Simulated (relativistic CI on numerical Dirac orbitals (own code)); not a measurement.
# Og7+: q coefficients and field-shift factors

Method of calculation: Dirac-Coulomb-Breit CI, KLI orbitals optimised for each configuration, derivatives by finite differences, unscaled Slater integrals, QED left out (own radial code, finite nucleus).

Configurations in the expansion (outside the closed core [Rn] 5f14): 6d¹⁰7s, 6d⁹7s², 6d¹⁰7p, 6d¹⁰7d, 6d⁹7s6f, 6d⁹7s7p. Double excitations out of closed p, d and f shells are left out; levels of such configurations are missing from the list, as are those of other unlisted configurations, and high levels can miss mixing partners.

With x = (α/α₀)² − 1 an excitation energy changes as ω = ω₀ + qx; K = 2q/ω₀ is the relative enhancement. Terms are leading LS components, so labels can repeat. The field-shift factor is F = δν/δ⟨r²⟩ for the transition from the lowest level.

Lowest level 6d¹⁰7s ²S1/2.

```csv
Level,ω₀ (cm⁻¹),q (cm⁻¹),F (GHz/fm²)
6d⁹7s² ²D5/2,89996,-439900,4150
6d¹⁰7p ²P°1/2,120484,57440,-2830
6d⁹7s² ²D3/2,144997,-399200,4300
6d⁹7s7p ⁴P°5/2,187706,-387400,1260
6d⁹7s7p ⁴F°7/2,203648,-375100,1230
6d⁹7s7p ²F°5/2,208041,-364500,1140
6d⁹7s7p ²P°3/2,208376,-349800,1020
6d⁹7s7p ⁴F°3/2,244983,-322300,1270
6d¹⁰7p ²P°3/2,255252,277200,-3410
6d⁹7s7p ²F°5/2,263538,-327800,1250
6d⁹7s7p ⁴D°1/2,268830,-310600,1260
6d⁹7s7p ²P°3/2,269378,-278100,1050
6d⁹7s7p ⁴F°9/2,326968,-80090,234
6d⁹7s7p ²D°5/2,337393,-79390,225
6d⁹7s7p ⁴D°7/2,338581,-75970,205
6d⁹7s7p ⁴P°3/2,339492,-73000,184
6d⁹7s7p ²P°1/2,343270,-66210,128
6d⁹7s7p ²P°3/2,356694,-93640,413
6d⁹7s7p ²F°7/2,356827,-97130,444
6d⁹7s7p ²D°5/2,363400,-98630,448
6d⁹7s7p ⁴P°1/2,381996,-35510,335
6d⁹7s7p ⁴D°3/2,390234,-34100,326
6d⁹7s7p ⁴D°5/2,394028,-35430,342
```

At this charge configurations can still be misplaced by up to about 7 % of their energy. Levels and lines within the n = 5 or 6 shells can be off by up to 10 % or somewhat more, and those that change n by about 2 %, since core polarisation is missing.

Problem. Which transition from the lowest level has the largest |K|?

Solution. 6d⁹7s² ²D5/2 at 89996 cm⁻¹, K = -9.78.
